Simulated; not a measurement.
```xyz
10

B     0.3245    0.5909   -0.8275
C    -0.5592    0.1675    0.3802
B     0.5000   -0.9181    0.5358
O    -1.6788    0.4344    0.9385
F    -0.1129    0.4391   -2.1089
H     1.0860    1.4870   -0.5569
H     1.1969   -0.5218   -0.5343
H     0.0507   -2.0126    0.3100
H     1.3376   -0.8140    1.3905
H    -2.1446    1.1476    0.4726
```

The species carries charge 0 and has multiplicity 1. The bonds changed during the relaxation, so this is another structure than the one it started from.

Task: List the CAM-B3LYP/def2-TZVPP orbital energies in eV. (Best estimate.)

Result: The calculation gave: Occupied: -672.98, -526.02, -281.85, -186.73, -184.83, -34.29, -33.89, -22.54, -19.90, -16.83, -16.01, -15.29, -14.40, -14.03, -13.66, -12.59, -11.11, -10.62, -9.53. Lowest empty: -1.38, 0.46, 2.15, 2.58, 3.00, 3.19, 3.59, 3.84.
